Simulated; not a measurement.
Results of a calculation; reference values are marked as such.
Species: neutral gallium. Configuration: [Ar] 3d10 4s2 4p1.

Level of theory: Dirac Kohn-Sham, PBE, spin-unpolarised, spherical densities, point nucleus; open shells are shared between the two j in proportion to 2j + 1; speed of light set to 685.18 atomic units (5 times the physical value, a model run) (a radial shooting solver on a logarithmic mesh with Libxc functionals).

Energy parts (hartree):
| part | energy |
|---|---|
| total | -1925.32328 |
| kinetic | 1925.54752 |
| electron-nucleus | -4610.32164 |
| Hartree | 834.16889 |
| exchange-correlation | -74.71804 |

Orbitals (lengths in bohr, moments of r in powers of bohr; <r^-3> diverges for s and p1/2):
[
 {"orbital": "1s1/2", "occ.": "2", "eigenvalue (hartree)": "-371.0536", "<r^-3>": "-", "small-component weight": "4.96e-04"},
 {"orbital": "2s1/2", "occ.": "2", "eigenvalue (hartree)": "-45.32182", "<r^-3>": "-", "small-component weight": "9.48e-05"},
 {"orbital": "2p1/2", "occ.": "2", "eigenvalue (hartree)": "-40.15240", "<r^-3>": "-", "small-component weight": "9.43e-05"},
 {"orbital": "2p3/2", "occ.": "4", "eigenvalue (hartree)": "-40.11288", "<r^-3>": "844.7", "small-component weight": "9.43e-05"},
 {"orbital": "3s1/2", "occ.": "2", "eigenvalue (hartree)": "-5.27302", "<r^-3>": "-", "small-component weight": "2.13e-05"},
 {"orbital": "3p1/2", "occ.": "2", "eigenvalue (hartree)": "-3.59660", "<r^-3>": "-", "small-component weight": "1.93e-05"},
 {"orbital": "3p3/2", "occ.": "4", "eigenvalue (hartree)": "-3.59145", "<r^-3>": "110.7", "small-component weight": "1.93e-05"},
 {"orbital": "3d3/2", "occ.": "4", "eigenvalue (hartree)": "-0.72619", "<r^-3>": "11.75", "small-component weight": "1.39e-05"},
 {"orbital": "3d5/2", "occ.": "6", "eigenvalue (hartree)": "-0.72550", "<r^-3>": "11.73", "small-component weight": "1.39e-05"},
 {"orbital": "4s1/2", "occ.": "2", "eigenvalue (hartree)": "-0.32042", "<r^-3>": "-", "small-component weight": "1.96e-06"},
 {"orbital": "4p1/2", "occ.": "0.333333", "eigenvalue (hartree)": "-0.09620", "<r^-3>": "-", "small-component weight": "9.52e-07"},
 {"orbital": "4p3/2", "occ.": "0.666667", "eigenvalue (hartree)": "-0.09604", "<r^-3>": "3.587", "small-component weight": "9.50e-07"}
]

The highest occupied level is 4p3/2 at -2.613 eV. The density falls to 0.001 e/bohr^3 at r = 4.43 bohr.

The run behind this needed 0.13 s (wall time) on one thread (processor not recorded).
